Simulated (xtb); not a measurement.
xtb input (GFN2-xTB):

```bash
xtb mol.xyz --gfn 2 --ohess tight --chrg 0 --uhf 0
```
mol.xyz:
```
4

F     -0.00923543    -0.35851973    -1.69343320
H      0.01511845    -0.34294463    -0.75155696
F     -0.01233760    -0.06168665     1.01661754
H     -0.03393801     0.75728013     1.47497146
```

End of the output:

```
optimized geometry written to: xtbopt.xyz

           -------------------------------------------------
          | TOTAL ENERGY              -10.454862477276 Eh   |
          | TOTAL ENTHALPY            -10.429036006973 Eh   |
          | TOTAL FREE ENERGY         -10.459098375957 Eh   |
          | GRADIENT NORM               0.000468628791 Eh/α |
          | HOMO-LUMO GAP              14.604383604495 eV   |
           -------------------------------------------------

------------------------------------------------------------------------
------------------------------------------------------------------------
 total:
 SCF:
 ANC optimizer:
 analytical hessian:
```
